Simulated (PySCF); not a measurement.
Compound: C5H6O2S2.
Z-matrix (Å and degrees, PBE0-D3(BJ)/def2-TZVP geometry), rows numbered from 1:
```
C 
S   1  1.7701
O   2  1.4363  1  107.69
O   2  1.4363  1  107.64  3   131.78
C   2  1.7548  1  103.59  3  -114.13
C   5  1.4182  2  124.05  1   -83.78
C   6  1.3611  5  111.48  2  -179.42
S   7  1.7096  6  111.70  5     0.16
C   5  1.3656  2  122.38  1    97.01
H   1  1.0911  2  105.93  3   -66.35
H   1  1.0885  2  109.21  3    52.72
H   1  1.0888  2  109.28  3   174.79
H   6  1.0810  5  123.72  2    -0.98
H   7  1.0793  6  128.09  5   179.28
H   9  1.0790  5  127.22  2     0.84
```

Computed with PySCF at wB97X-D/pcSseg-2, non-relativistic, on one gas-phase PBE0-D3(BJ)/def2-TZVP geometry that isn't relaxed in the solvent. The solvent is an IEF-PCM continuum (Bondi radii, 1.10 Å for H, scaled by 1.2). Specific hydrogen bonds and non-electrostatic terms are outside this model.

Gas phase at wB97X-D/pcSseg-2: HOMO -9.49 eV, LUMO 0.44 eV, dipole 4.84 D.

Q: What does the continuum do to the energy, the frontier levels and the dipole at wB97X-D/pcSseg-2 in chloroform?

A: 
| solvent | ε | E(solvent) − E(gas) (kcal/mol) | polarisation term (kcal/mol) | distortion of the solute (kcal/mol) | HOMO (eV) | LUMO (eV) | dipole (D) |
| --- | --- | --- | --- | --- | --- | --- | --- |
| chloroform | 4.711 | -7.87 | -8.90 | 1.03 | -9.27 | 0.63 | 5.88 |

The first energy column is the sum of the next two and covers electrostatics alone.

Q: Which radius a makes the point-dipole formula ΔE = −[(ε − 1)/(2ε + 1)]·μ²/a³ give the value in chloroform, with the gas-phase dipole?

A: μ = 1.905 au and |ΔE| = 0.01254 Eh give a = 2.48 Å; the farthest nucleus lies 3.63 Å from the centroid of the nuclei, so such a sphere wouldn't even hold the nuclei. The formula assumes a rigid point dipole at the centre of a sphere.

wB97X-D is run here without its empirical dispersion term; that term would change no orbital, density or response property at a fixed geometry.

Of two timed runs behind this (wB97X-D/pcSseg-2 NMR shielding; inputs of 15 atoms), the shorter took 2.9 min of wall time and the longer 3.2 min, on 2 threads of AMD EPYC 7R43. The hosts were shared with other jobs.
